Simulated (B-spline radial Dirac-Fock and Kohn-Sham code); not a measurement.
Z = 88 (radium), transition energy 2000 keV. The computed values come from an atomic code on a B-spline grid: a Dirac-Hartree-Slater potential of the neutral atom with a Latter tail (no hole, which puts coefficients of high multipoles low close above an edge), finite nucleus with surface currents. Subshells that would emit electrons below 1 keV are left out, and so is internal pair formation.

Q: A pure transition shows α(K) = 0.000821, L1/L2 = 15.9 and L1/L3 = 27.9. What is its multipolarity?
A. E2
B. M3
C. E3
D. M1
E. M4
F. E1
G. E4
H. M2

A: F. For comparison, α(K), L1/L2, L1/L3 are E2 0.00203, 6.92, 37.2; E3 0.00395, 4.00, 39.2; E4 0.00665, 2.81, 35.6; M1 0.00377, 10.6, 147; M2 0.00900, 8.73, 150; M3 0.0145, 6.90, 76.4; M4 0.0216, 5.61, 36.2.
